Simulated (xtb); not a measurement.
Relaxation of In(Me)2(Et) (ligands placed rigidly round In1: trigonal planar). Method: GFN2-xTB as run in xtb 6.7.1.

```bash
xtb start.xyz --gfn 2 --chrg 0 --uhf 0 --ohess vtight --cycles 600 --iterations 500
```

```xyz
16

In    -0.361374     0.542616     0.159435
C     -0.480204     2.199067    -1.361009
H      0.502275     2.645516    -1.512072
H     -1.171503     2.967699    -1.017668
H     -0.833730     1.809682    -2.315592
C     -2.154300     0.050175     1.430842
H     -1.877243    -0.645113     2.222626
H     -2.932789    -0.400862     0.816375
H     -2.552243     0.958069     1.883279
C      1.565814    -0.631383     0.411046
C      1.550886    -1.912951    -0.415483
H      1.695811    -0.862990     1.471879
H      2.406945    -0.001277     0.105485
H      1.406656    -1.688883    -1.474088
H      0.742324    -2.571864    -0.094687
H      2.492718    -2.457799    -0.310398
```

Output:

```
   -------------------------------------------------
          |                Calculation Setup                |
           -------------------------------------------------

          program call               : xtb start.xyz --gfn 2 --chrg 0 --uhf 0 --ohess vtight --cycles 600 --iterations 500
          coordinate file            : start.xyz


           -------------------------------------------------
          |                 G F N 2 - x T B                 |
           -------------------------------------------------

        Reference                      10.1021/acs.jctc.8b01176
      * Hamiltonian:
        H0-scaling (s, p, d)           1.850000    2.230000    2.230000
        zeta-weighting                 0.500000
      * Dispersion:
        s8                             2.700000
        a1                             0.520000
        a2                             5.000000
        s9                             5.000000
      * Repulsion:
        kExp                           1.500000    1.000000
        rExp                           1.000000
      * Coulomb:
        alpha                          2.000000
        third order                    shell-resolved
        anisotropic                    true
        a3                             3.000000
        a5                             4.000000
        cn-shift                       1.200000
        cn-exp                         4.000000
        max-rad                        5.000000


          ...................................................
          :                      SETUP                      :
          :.................................................:
          :  # basis functions                  37          :
          :  # atomic orbitals                  36          :
          :  # shells                           22          :
          :  # electrons                        30          :
          :  max. iterations                   500          :
          :  Hamiltonian                  GFN2-xTB          :
          :  restarted?                      false          :
          :  GBSA solvation                  false          :
          :  PC potential                    false          :
          :  electronic temp.          300.0000000     K    :
          :  accuracy                    1.0000000          :
          :  -> integral cutoff          0.2500000E+02      :
          :  -> integral neglect         0.1000000E-07      :
          :  -> SCF convergence          0.1000000E-05 Eh   :
          :  -> wf. convergence          0.1000000E-03 e    :
          :  Broyden damping             0.4000000          :
          :  net charge                          0          :
          :  unpaired electrons                  0          :
          ...................................................

 iter      E             dE          RMSdq      gap      omega  full diag
   1    -15.4575387 -0.154575E+02  0.115E+01    3.19       0.0  T
   2    -15.5142593 -0.567206E-01  0.475E+00    3.48       1.0  T
   3    -15.5085242  0.573513E-02  0.336E+00    3.24       1.0  T
   4    -15.5153224 -0.679824E-02  0.140E+00    3.45       1.0  T
   5    -15.5182999 -0.297750E-02  0.237E-01    3.39       1.0  T
   6    -15.5183570 -0.570570E-04  0.115E-01    3.39       1.0  T
   7    -15.5183781 -0.211568E-04  0.291E-02    3.40       1.0  T
   8    -15.5183768  0.128483E-05  0.246E-02    3.40       1.0  T
   9    -15.5183788 -0.190751E-05  0.920E-03    3.40       2.7  T
  10    -15.5183789 -0.131233E-06  0.208E-03    3.40      12.0  T
  11    -15.5183789 -0.444850E-08  0.599E-04    3.40      41.7  T
  12    -15.5183789 -0.222622E-09  0.476E-05    3.40     525.5  T

   *** convergence criteria satisfied after 12 iterations ***

         #    Occupation            Energy/Eh            Energy/eV
      -------------------------------------------------------------
         1        2.0000           -0.5971174             -16.2484
       ...           ...                  ...                  ...
         9        2.0000           -0.4567163             -12.4279
        10        2.0000           -0.4564253             -12.4200
        11        2.0000           -0.4545683             -12.3694
        12        2.0000           -0.4502320             -12.2514
        13        2.0000           -0.4290898             -11.6761
        14        2.0000           -0.3665608              -9.9746
        15        2.0000           -0.3565429              -9.7020 (HOMO)
        16                         -0.2315728              -6.3014 (LUMO)
        17                         -0.1462088              -3.9785
        18                          0.0038987               0.1061
        19                          0.0123844               0.3370
        20                          0.0262404               0.7140
       ...                                ...                  ...
[...]
   center of mass at/Å    :       -0.2523834       0.3585673       0.0236579
  moments of inertia/u·Å² :        0.1396207E+03   0.2614092E+03   0.3874288E+03
rotational constants/cm⁻¹ :        0.1207388E+00   0.6448753E-01   0.4351156E-01

 * 12 selected distances

     #   Z          #   Z                                           value/Å
     2   6 C        3   1 H                                       1.0903435
     2   6 C        4   1 H                                       1.0886771 (min)
     2   6 C        5   1 H                                       1.0900542
     6   6 C        7   1 H                                       1.0900570
     6   6 C        8   1 H                                       1.0897592
     6   6 C        9   1 H                                       1.0888859
    10   6 C       11   6 C                                       1.5221281 (max)
    10   6 C       12   1 H                                       1.0937810
    10   6 C       13   1 H                                       1.0936566
    11   6 C       14   1 H                                       1.0914204
    11   6 C       15   1 H                                       1.0914943
    11   6 C       16   1 H                                       1.0925740

 * 2 distinct bonds (by element types)

   Z      Z             #   av. dist./Å        max./Å        min./Å
   1 H    6 C          11     1.0909730     1.0937810     1.0886771
   6 C    6 C           1     1.5221281     1.5221281     1.5221281

           -------------------------------------------------
          |               Frequency Printout                |
           -------------------------------------------------
 projected vibrational frequencies (cm⁻¹)
eigval :       -0.00    -0.00    -0.00    -0.00     0.00     0.00
eigval :       25.21    29.35    38.89    67.53    88.23    93.28
eigval :      191.12   208.15   369.94   431.48   444.84   536.40
eigval :      547.04   567.85   614.50   619.45   910.21   966.70
eigval :     1055.20  1173.81  1197.67  1213.63  1219.44  1403.46
eigval :     1448.52  1449.01  1454.44  1454.97  1458.09  1491.08
eigval :     1496.76  2910.77  2923.66  2957.99  2962.99  2967.56
eigval :     2969.15  2971.66  2973.22  2979.95  2982.32  2985.82
 reduced masses (amu)
   1: 14.59   2: 47.76   3: 23.96   4: 71.50   5: 73.31   6: 39.60   7:  3.09   8:  8.18
   9:  1.40  10: 19.53  11: 32.42  12: 17.72  13: 22.02  14:  4.41  15:  9.99  16: 24.53
Molecule has no symmetry elements
It seems to be the C1 point group
  17: 28.66  18:  2.39  19:  2.37  20:  3.24  21:  5.03  22:  4.51  23:  1.53  24:  2.15
  25: 10.15  26:  4.55  27:  2.89  28:  2.75  29:  3.85  30:  2.91  31:  1.69  32:  1.70
  33:  1.69  34:  1.68  35:  1.99  36:  1.57  37:  1.54  38:  2.00  39:  1.49  40:  1.87
  41:  1.43  42:  1.92  43:  1.87  44:  1.49  45:  1.95  46:  1.61  47:  1.63  48:  1.75
 IR intensities (km·mol⁻¹)
   1:  0.00   2:  0.01   3:  0.00   4:  0.00   5:  0.00   6:  0.01   7:  0.01   8:  0.06
   9:  0.02  10:  0.77  11:  0.28  12:  2.96  13:  8.27  14:  1.03  15:  1.81  16: 45.25
  17: 67.20  18:  1.36  19:  1.05  20: 40.16  21: 95.52  22:154.31  23:  0.64  24:  8.24
  25:  1.43  26: 56.77  27: 21.72  28:  3.36  29:  2.98  30:  1.02  31:  1.31  32:  0.54
  33:  0.09  34:  0.67  35:  1.54  36:  0.71  37:  2.33  38: 46.59  39: 46.36  40: 90.04
  41:  5.02  42: 29.88  43: 32.24  44: 23.45  45: 64.67  46: 27.69  47: 29.33  48: 88.01
 Raman intensities (Ä⁴*amu⁻¹)
   1:  0.00   2:  0.00   3:  0.00   4:  0.00   5:  0.00   6:  0.00   7:  0.00   8:  0.00
   9:  0.00  10:  0.00  11:  0.00  12:  0.00  13:  0.00  14:  0.00  15:  0.00  16:  0.00
  17:  0.00  18:  0.00  19:  0.00  20:  0.00  21:  0.00  22:  0.00  23:  0.00  24:  0.00
  25:  0.00  26:  0.00  27:  0.00  28:  0.00  29:  0.00  30:  0.00  31:  0.00  32:  0.00
  33:  0.00  34:  0.00  35:  0.00  36:  0.00  37:  0.00  38:  0.00  39:  0.00  40:  0.00
  41:  0.00  42:  0.00  43:  0.00  44:  0.00  45:  0.00  46:  0.00  47:  0.00  48:  0.00
 output can be read by thermo (or use thermo option).
 writing <g98.out> molden fake output.
 recommended (thermochemical) frequency scaling factor: 1.0
           -------------------------------------------------
          |             Thermodynamic Functions             |
           -------------------------------------------------

c1  symmetry found (for desy threshold:  0.10E+00) used in thermo

          ...................................................
          :                      SETUP                      :
          :.................................................:
          :  # frequencies                          42      :
          :  # imaginary freq.                       0      :
          :  linear?                             false      :
          :  only rotor calc.                    false      :
          :  symmetry                               c1      :
          :  rotational number                       1      :
          :  scaling factor                  1.0000000      :
          :  rotor cutoff                   50.0000000 cm⁻¹ :
          :  imag. cutoff                  -20.0000000 cm⁻¹ :
          :.................................................:

    mode    ω/cm⁻¹     T·S(HO)/kcal·mol⁻¹    T·S(FR)/kcal·mol⁻¹   T·S(vib)
   ------------------------------------------------------------------------
       1     25.21    -1.84100 (  6.07%)    -1.25868 ( 93.93%)    -1.29402
       2     29.35    -1.75096 ( 10.62%)    -1.21370 ( 89.38%)    -1.27073
       3     38.89    -1.58462 ( 26.79%)    -1.13050 ( 73.21%)    -1.25218
       4     67.53    -1.25938 ( 76.89%)    -0.96722 ( 23.11%)    -1.19188
       5     88.23    -1.10285 ( 90.65%)    -0.88810 (  9.35%)    -1.08277
       6     93.28    -1.07036 ( 92.38%)    -0.87161 (  7.62%)    -1.05521
       7    191.12    -0.66098 ( 99.53%)    -0.65923 (  0.47%)    -0.66097
       8    208.15    -0.61413 ( 99.67%)    -0.63394 (  0.33%)    -0.61420
   ------------------------------------------------------------------------

   temp. (K)  partition function   enthalpy   heat capacity  entropy
                                   cal/mol     cal/K/mol   cal/K/mol   J/K/mol
 298.15  VIB  0.652E+05             5050.221     25.034     34.064
         ROT  0.287E+06              888.752      2.981     27.957
         INT  0.187E+11             5938.973     28.015     62.021
         TR   0.222E+28             1481.254      4.968     41.349
         TOT                        7420.2269    32.9835   103.3701   432.5003

       T/K    H(0)-H(T)+PV         H(T)/Eh          T*S/Eh         G(T)/Eh
   ------------------------------------------------------------------------
    298.15    0.118249E-01    0.141342E+00    0.491144E-01    0.922273E-01
   ------------------------------------------------------------------------

         :::::::::::::::::::::::::::::::::::::::::::::::::::::
         ::                  THERMODYNAMIC                  ::
         :::::::::::::::::::::::::::::::::::::::::::::::::::::
         :: total free energy         -15.219671266575 Eh   ::
         ::.................................................::
         :: total energy              -15.311898552574 Eh   ::
         :: zero point energy           0.129516848406 Eh   ::
         :: G(RRHO) w/o ZPVE           -0.037289562407 Eh   ::
         :: G(RRHO) contrib.            0.092227285999 Eh   ::
         :::::::::::::::::::::::::::::::::::::::::::::::::::::

optimized geometry written to: xtbopt.xyz


           -------------------------------------------------
          | TOTAL ENERGY              -15.311898552574 Eh   |
          | TOTAL ENTHALPY            -15.170556819962 Eh   |
          | TOTAL FREE ENERGY         -15.219671266575 Eh   |
          | GRADIENT NORM               0.000933103468 Eh/α |
          | HOMO-LUMO GAP               3.380186013432 eV   |
           -------------------------------------------------
```

xtb reports convergence and finds no imaginary frequency. The final gradient norm, 0.00093 Eh/bohr, is above the vtight target but small enough for a minimum by ordinary thresholds.
